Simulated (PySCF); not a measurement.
Here is a job for PySCF.
```python
from pyscf import gto, scf, solvent

mol = gto.Mole()
mol.atom = '''
    C     1.31107331   -0.14446495   -0.22062032
    N     0.11673440   -0.32910204   -0.26665945
    C    -1.07714417    0.24649273    0.28108434
    H     1.96541987    0.56075054    0.27643571
    H    -1.71218234    0.55703293   -0.54854454
    H    -1.59784854   -0.52934420    0.84227664
    H    -0.87610460    1.10310829    0.93366423
'''
mol.basis = '6-31+g*'
mol.spin = 1
mol.verbose = 4
mol.build()

mf = scf.UHF(mol)
mf = mf.PCM()
mf.with_solvent.method = 'SS(V)PE'
mf.with_solvent.eps = 1.8819
mf.kernel()
```

Question: What does this run give for the <S^2>, number of basis functions, Mulliken (on the basis functions themselves) charges in atom order, total energy?

Answer: 
```json
{
 "<S^2>": "0.813",
 "number_of_basis_functions": "62",
 "Mulliken (on the basis functions themselves) charges in atom order": "C1 -0.08, N2 -0.25, C3 -0.48, H4 0.20, H5 0.22, H6 0.22, H7 0.19",
 "total_energy": "-132.4265 Eh"
}
```

These values belong to the state on which the SCF converged, which isn't shown to be the lowest.

Question: Roughly what does it cost on one core?

Answer: around 22 core-seconds (rough).
